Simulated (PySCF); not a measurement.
Isomers of CH2B2O. Isolated molecules, 0 K electronic values unless said otherwise. One relaxed conformer stands for each flexible species; it need not be the lowest. Strings in code marks are SMILES. All members: neutral, multiplicity 1. The singlet of `BB=C=O` has its LUMO at −5.00 eV, close above its HOMO, so a triplet may lie lower; its row holds for the singlet only. The torsions given for the four open-chain species run through nearly linear atoms, so they are labels and define no conformer. Level: r2SCAN-D4/def2-TZVP (PySCF). Delta-SCF ions had no search for a lower state.  The removal energy is E(N − 1 electrons) − E(N electrons) at the parent's geometry; ε(HOMO) is measured against the vacuum level.

| species | −ε(HOMO) (eV) | vertical ionisation energy (Delta-SCF) (eV) |
|---|---|---|
| `[H]/B=C1\BO1` | 5.50 | 8.72 |
| `BB=C=O` (H–B–B–C torsion 170°) | 5.80 | 8.75 |
| `B=C=BO` (C–B–O–H torsion 180°) | 6.02 | 9.08 |
| `OC1=BB1` (H–O–C–B torsion 180°) | 6.51 | 9.69 |
| `C=BB=O` (C–B–B–O torsion 60°) | 6.71 | 9.79 |
| `OB1B=C1` (H–O–B–C torsion 0°) | 6.79 | 9.93 |
| `[H]/B=C\B=O` (B–C–B–O torsion 0°) | 6.93 | withheld |

Fit vertical ionisation energy (Delta-SCF) = a + b·x to the 6 complete rows by least squares, with x = −ε(HOMO) in eV. Give a, b and the rms residual, and predict the withheld value.

Means of the 6 rows: x̄ = 6.2217, ȳ = 9.3267 eV. Σ(x − x̄)² = 1.3839 and Σ(x − x̄)(y − ȳ) = 1.4046, so b = 1.015 and a = ȳ − b·x̄ = 3.012 eV. The rms residual is 0.088 eV. At x = 6.93 the line gives 10.05 eV, outside the range of the fitted rows. The run for `[H]/B=C\B=O` (B–C–B–O torsion 0°) gave 10.03 eV, so the line is off by 0.02 eV, within twice the rms residual.

Codes: PySCF.
